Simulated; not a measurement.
Species: Lr4+. Configuration: [Rn] 5f13.

Method: non-relativistic Kohn-Sham, TPSS, spin-polarised, spherical densities, point nucleus; open shells are filled with parallel spins first (spin-orbit coupling, left out, can overturn this in heavy ions); meta-GGA in the generalised Kohn-Sham scheme; relativity is left out, which matters for an element this heavy; computed with a radial shooting solver on a logarithmic mesh with Libxc functionals.

Energy parts (eV):
part                       energy
total                  -913180.45
kinetic                 913018.91
electron-nucleus      -2163055.56
Hartree                 351077.91
exchange-correlation    -14221.72

Orbitals (lengths in bohr, moments of r in powers of bohr; r(90%) holds 90 % of the orbital's charge):
orbital  occ.  eigenvalue (eV)  r(90%)      <r>      <r^2>
1s up       1        -127112.1  0.0261  0.01467  0.0002873
1s down     1        -127112.1  0.0261  0.01467  0.0002873
2s up       1        -22583.88  0.0935  0.06113   0.004374
2s down     1        -22583.86  0.0935  0.06113   0.004374
2p up       3        -21930.03  0.0829  0.05148   0.003203
2p down     3        -21930.02  0.0829  0.05148   0.003203
3s up       1        -5932.444   0.219   0.1509    0.02590
3s down     1        -5932.205   0.219   0.1508    0.02590
3p up       3        -5605.284   0.212   0.1427    0.02350
3p down     3        -5605.065   0.212   0.1427    0.02350
3d up       5        -4996.053   0.189   0.1231    0.01759
3d down     5        -4995.891   0.189   0.1231    0.01759
4s up       1        -1614.300   0.447   0.3153     0.1117
4s down     1        -1614.239   0.447   0.3153     0.1117
4p up       3        -1456.982   0.449   0.3131     0.1109
4p down     3        -1456.909   0.449   0.3130     0.1109
4d up       5        -1162.806   0.449   0.3056     0.1070
4d down     5        -1162.699   0.449   0.3056     0.1070
4f up       7        -751.0089   0.435   0.2858    0.09432
4f down     7        -750.8169   0.435   0.2858    0.09431
5s up       1        -389.3762   0.888   0.6324     0.4461
5s down     1        -388.6902   0.888   0.6322     0.4459
5p up       3        -324.0370   0.924   0.6525     0.4771
5p down     3        -323.3281   0.924   0.6524     0.4769
5d up       5        -207.3390    1.02   0.7049     0.5629
5d down     5        -206.5926    1.02   0.7048     0.5629
5f up       7         -66.0706    1.38   0.8947     0.9461
5f down     6         -65.3519    1.39   0.8965     0.9508
6s up       1         -85.0132    1.98    1.398      2.173
6s down     1         -84.6549    1.98    1.401      2.182
6p up       3         -65.9225    2.19    1.538      2.639
6p down     3         -65.6428    2.20    1.541      2.651
6d up       0         -37.3717    2.91    1.991      4.474
6d down     0         -37.2338    2.92    1.997      4.500
7s up       0         -29.8420    4.23    3.037      10.19
7s down     0         -29.7811    4.24    3.043      10.23

The highest occupied level is 5f down at -65.352 eV. Spin moment in Bohr magnetons: 1. The electron density at the nucleus is 7.918e+05 e/bohr^3. Virial ratio -V/T = 2.00018. The density falls to 0.001 e/bohr^3 at r = 3.16 bohr. For comparison, the ionisation energy in NIST's Atomic Spectra Database is 56 eV (theoretical). In exact Kohn-Sham theory the highest level is minus the ionisation energy, but local and semilocal functionals leave it too shallow, through self-interaction and a potential that decays too fast; potentials with the right tail come closer. Summed over all electrons, <r^2> = 45.61 bohr^2, which gives a Langevin (diamagnetic) susceptibility term of -36.1 x 10^-6 cm^3/mol.

Time and hardware: the calculation behind this needed 0.29 s of wall time on one thread (processor not recorded).
